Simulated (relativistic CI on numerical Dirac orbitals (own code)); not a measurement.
## Calculated levels, Ts41+

Method of calculation: Dirac-Coulomb-Breit CI, orbitals from a KLI potential per configuration, model QED (radiative potential, 1s self-energy scaled to tabulated hydrogen-like ionisation energies up to Z = 110 and extrapolated), unscaled Slater integrals (own radial code, finite nucleus).

CI space (outside the closed core [Kr] 4d10 4f14): 5s2 5p6 5d8, 5s2 5p6 5d7 5f, 5s2 5p5 5d9, 5s2 5p6 5d7 5g, 5s2 5p6 5d7 6s, 5s2 5p5 5d8 5f, 5s 5p6 5d9, 5s2 5p6 5d6 5f 6s, 5s2 5p6 5d7 6p, 5s2 5p5 5d8 5g, 5s 5p6 5d8 5f, 5s2 5p6 5d6 6s 6p, 5s2 5p6 5d7 6d, 5s2 5p5 5d8 6s, 5s2 5p6 5d6 5g 6p, 5s2 5p6 5d6 6s2, 5s2 5p6 5d5 5f 6s2, 5s2 5p6 5d5 5g 6s2, 5s2 5p5 5d6 5f 6s2, 5p6 5d10, 5p5 5d10 5f, 5p6 5d9 6s, 5p5 5d10 6s, 5p5 5d9 5f 6s. Double excitations out of closed p, d and f shells are left out; levels of such configurations are missing from the list, as are those of other unlisted configurations, and high levels can miss mixing partners. These lack a partner that the ground configuration has and come out too high: 5s2 5p5 5d8 5g.

The lowest level is 5s2 5p6 5d8 3F_4, with 83 % of that term; Hund's rules for 5s2 5p6 5d8 give 3F with J = 4, in agreement.

```tsv
No.	Configuration	Term	J	E (eV)	%	Next component (%)	Landé g
1	5s2 5p6 5d8	3F	4	0.000	83	16 1G	1.205
2	5s2 5p6 5d8	1D	2	3.138	48	43 3P	1.187
3	5s2 5p6 5d8	1S	0	11.257	53	46 3P	
4	5s2 5p6 5d8	3F	3	48.982	100		1.079
5	5s2 5p6 5d8	3P	2	52.329	50	28 3F	1.153
6	5s2 5p6 5d8	3P	1	53.679	100		1.497
7	5s2 5p6 5d8	1G	4	54.166	83	16 3F	1.036
8	5s2 5p6 5d8	3F	2	100.713	63	31 1D	0.811
9	5s2 5p6 5d8	3P	0	109.651	53	47 1S	
10	5s2 5p6 5d7 5f	3G°	4	223.789	28	16 5F°	1.125
11	5s2 5p6 5d7 5f	3F°	3	225.130	19	19 3D°	1.251
12	5s2 5p6 5d7 5f	5G°	5	225.160	27	22 3G°	1.159
13	5s2 5p6 5d7 5f	3P°	2	225.981	25	23 5P°	1.520
14	5s2 5p6 5d7 5f	3F°	2	226.824	42	23 3D°	0.927
15	5s2 5p6 5d7 5f	3H°	6	227.307	24	21 5H°	1.121
16	5s2 5p6 5d7 5f	3I°	7	227.743	33	21 3K°	1.087
17	5s2 5p6 5d7 5f	3D°	1	228.376	59	12 5D°	0.736
18	5s2 5p6 5d7 5f	3G°	4	229.589	30	21 1G°	1.048
19	5s2 5p6 5d7 5f	3G°	3	230.700	30	30 3F°	1.008
20	5s2 5p6 5d7 5f	3P°	0	232.429	62	31 5D°	
21	5s2 5p5 5d9	1D°	2	235.093	26	21 3P°	1.193
22	5s2 5p6 5d7 5f	3F°	3	235.120	33	17 3G°	1.051
23	5s2 5p5 5d9	3F°	4	235.472	77	14 5s2 5p6 5d7 5f 3F°	1.230
24	5s2 5p6 5d7 5f	3H°	5	235.513	25	21 1H°	1.059
25	5s2 5p6 5d7 5f	3P°	1	236.007	33	30 3D°	1.015
26	5s2 5p5 5d9	3D°	3	236.877	26	23 5s2 5p6 5d7 5f 3D°	1.178
27	5s2 5p6 5d7 5f	3G°	4	236.956	28	21 3H°	1.046
28	5s2 5p6 5d7 5f	3D°	2	237.254	26	23 3F°	1.006
29	5s2 5p6 5d7 5f	3H°	6	238.060	45	29 5G°	1.169
30	5s2 5p6 5d7 5f	5I°	8	238.678	53	40 3K°	1.178
```

Energies count from the lowest computed level; ° marks odd parity.

The mean weight of the leading LS term, summed over parents, in these 30 levels is 46 %, and that of the leading jj configuration (from the same eigenvectors) 93 %, so jj coupling describes them better and the LS labels are nominal.

At this charge energies of transitions that change n are usually good to better than 1 %, and those within a shell (Δn = 0) to a few per cent.

LS names give the leading component of a level, which can be under half, so a name can repeat, a term be missing and a line seem to break the LS rules.

Run time: the calculation behind this took 20 s of wall time on one thread of Arm Neoverse N1. The host was shared with other jobs, which can slow a run.
